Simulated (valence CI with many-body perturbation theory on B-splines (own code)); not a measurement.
## Energy levels of Ds⁹⁶⁺

Calculated by relativistic CI+MBPT: four valence electrons over a frozen Dirac-Fock core [Ne], radial functions for each j: 11 s, 11 p, 9 d, 7 f, 5 g, 2 h, 1 i, with the one-electron correlation potential Σ1 (screened to all orders), the two-electron term Σ2, the three-electron term Σ3, Breit, model QED; selected single and double excitations, second order for the rest (own B-spline code, finite nucleus).

The last digits are not significant, and no measured levels were compared; by estimate large intervals hold to a few tenths of a per cent, small ones and those within an open d or f shell to about a per cent.

Levels 46 to 78 of 78, with energies above the lowest level, (3s^2 3p1/2^2) J=0. "Leading %" is the weight of the configuration and term that name the level; weights of strongly mixed levels are sums over their largest components and can fall short. In the jj column 3d3/2^4 stands for four electrons in 3d with j = 3/2. Lifetimes count E1, E2, E3, M1 and M2 decay at the calculated energies, and are blank where another channel may lead or the interval is too uncertain; long ones can be off by a factor of two.

| No. | Configuration | Term | J | E (× 10³ cm⁻¹) | Leading % | Second component | Lifetime | Leading jj |
| --- | --- | --- | --- | --- | --- | --- | --- | --- |
| 46 | 3s2 3p 3d | 3D° | 3 | 50968 | 68 | 29 % 3s2 3p 3d 1F° | 190 fs | 3s^2 3p3/2 3d5/2 (99 %) |
| 47 | 3s2 3p 3d | 1P° | 1 | 51129 | 61 | 28 % 3s2 3p 3d 3P° | 253 fs | 3s^2 3p3/2 3d5/2 (99 %) |
| 48 | 3s 3p 3d2 | 5G° | 2 | 51675 | 33 | 24 % 3s 3p 3d2 3F° | 163 fs | 3s 3p1/2 3d3/2^2 (74 %) |
| 49 | 3p3 3d | 3P° | 0 | 51967 | 32 | 15 % 3p3 3d 5D° | 99.9 fs | 3p1/2^2 3p3/2 3d3/2 (65 %) |
| 50 | 3s 3p 3d2 | 3G° | 3 | 51985 | 14 | 14 % 3s 3p 3d2 5G° | 607 fs | 3s 3p1/2 3d3/2^2 (71 %) |
| 51 | 3s 3p 3d2 | 5G° | 2 | 52015 | 18 | 14 % 3p3 3d 3D° | 19.6 fs | 3p1/2^2 3p3/2 3d3/2 (55 %) |
| 52 | 3p3 3d | 3D° | 1 | 52082 | 28 | 22 % 3p3 3d 3P° | 35.6 fs | 3p1/2^2 3p3/2 3d3/2 (81 %) |
| 53 | 3p3 3d | 3F° | 3 | 52243 | 19 | 16 % 3p3 3d 3G° | 7.22 fs | 3p1/2^2 3p3/2 3d3/2 (71 %) |
| 54 | 3s 3p 3d2 | 3D° | 1 | 52598 | 32 | 20 % 3s 3p 3d2 5F° | 6.42 fs | 3s 3p1/2 3d3/2^2 (98 %) |
| 55 | 3s 3p 3d2 | 3P° | 0 | 52625 | 35 | 28 % 3s 3p 3d2 5D° | 4.89 fs | 3s 3p1/2 3d3/2^2 (65 %) |
| 56 | 3s 3p 3d2 | 3P° | 1 | 52714 | 14 | 10 % 3s 3p 3d2 5F° | 4.61 fs | 3s 3p1/2 3d3/2^2 (83 %) |
| 57 | 3s 3p2 3d | 5D | 4 | 52742 | 45 | 35 % 3s 3p2 3d 5F | 1.34 ps | 3s 3p1/2 3p3/2 3d5/2 (99 %) |
| 58 | 3s 3p 3d2 | 3D° | 2 | 52769 | 15 | 12 % 3s 3p 3d2 5F° | 3.62 fs | 3s 3p1/2 3d3/2^2 (82 %) |
| 59 | 3s 3p2 3d | 3P | 2 | 53023 | 34 | 17 % 3s 3p2 3d 5P | 61.9 fs | 3s 3p1/2 3p3/2 3d5/2 (96 %) |
| 60 | 3s 3p2 3d | 3G | 5 | 53037 | 65 | 35 % 3s 3p2 3d 5F | 15.3 ps | 3s 3p1/2 3p3/2 3d5/2 (100 %) |
| 61 | 3s 3p2 3d | 3F | 3 | 53143 | 36 | 36 % 3s 3p2 3d 5P | 212 fs | 3s 3p1/2 3p3/2 3d5/2 (99 %) |
| 62 | 3s 3p2 3d | 3D | 3 | 53279 | 58 | 15 % 3s 3p2 3d 3F | 64.7 fs | 3s 3p1/2 3p3/2 3d5/2 (95 %) |
| 63 | 3s 3p2 3d | 3P | 1 | 53333 | 31 | 28 % 3s 3p2 3d 3D | 190 fs | 3s 3p1/2 3p3/2 3d5/2 (100 %) |
| 64 | 3s 3p2 3d | 3F | 4 | 53347 | 42 | 31 % 3s 3p2 3d 1G | 96.9 fs | 3s 3p1/2 3p3/2 3d5/2 (96 %) |
| 65 | 3s 3p2 3d | 1D | 2 | 53400 | 34 | 16 % 3s 3p2 3d 3P | 45.1 fs | 3s 3p1/2 3p3/2 3d5/2 (98 %) |
| 66 | 3s 3p2 3d | 3D | 3 | 53463 | 30 | 18 % 3s2 3d2 3F | 14.8 fs | 3s 3p1/2 3p3/2 3d5/2 (82 %) |
| 67 | 3s 3p2 3d | 3F | 4 | 53484 | 49 | 20 % 3s 3p2 3d 3G | 25.7 fs | 3s 3p1/2 3p3/2 3d5/2 (83 %) |
| 68 | 3s 3p2 3d | 3P | 1 | 53524 | 20 | 18 % 3s2 3d2 3P | 31.1 fs | 3s 3p1/2 3p3/2 3d5/2 (82 %) |
| 69 | 3s2 3d2 | 3P | 2 | 53679 | 15 | 13 % 3s 3p2 3d 1D | 55.7 fs | 3s 3p1/2 3p3/2 3d5/2 (70 %) |
| 70 | 3s 3p2 3d | 3F | 3 | 53703 | 21 | 20 % 3s 3p2 3d 1F | 10.3 fs | 3s 3p1/2 3p3/2 3d5/2 (82 %) |
| 71 | 3s 3p2 3d | 3D | 1 | 53711 | 27 | 25 % 3s 3p2 3d 1P | 92.2 fs | 3s 3p1/2 3p3/2 3d5/2 (92 %) |
| 72 | 3s 3p2 3d | 3P | 0 | 53739 | 54 | 41 % 3s 3p2 3d 1S | 108 fs | 3s 3p1/2 3p3/2 3d5/2 (98 %) |
| 73 | 3s 3p2 3d | 3D | 2 | 53857 | 32 | 27 % 3s 3p2 3d 3P | 6.90 fs | 3s 3p1/2 3p3/2 3d5/2 (99 %) |
| 74 | 3s2 3d2 | 3F | 3 | 54169 | 58 | 13 % 3s 3p2 3d 3F | 4.30 fs | 3s^2 3d3/2 3d5/2 (58 %) |
| 75 | 3s2 3d2 | 1G | 4 | 54251 | 61 | 18 % 3s2 3d2 3F | 5.11 fs | 3s^2 3d3/2 3d5/2 (78 %) |
| 76 | 3s2 3d2 | 3P | 2 | 54280 | 33 | 17 % 3s2 3d2 1D | 4.28 fs | 3s^2 3d3/2 3d5/2 (66 %) |
| 77 | 3s2 3d2 | 3P | 1 | 54340 | 74 | 10 % 3s 3p2 3d 3P | 4.51 fs | 3s^2 3d3/2 3d5/2 (74 %) |
| 78 | 3p2 3d2 | 3F | 2 | 54945 | 41 | 20 % 3p2 3d2 5G | 1.41 ps | 3p1/2^2 3d3/2^2 (99 %) |

The run behind this took 5 min on one thread of AMD EPYC 7R43 (Zen 3). The host was shared, so the time is rough.
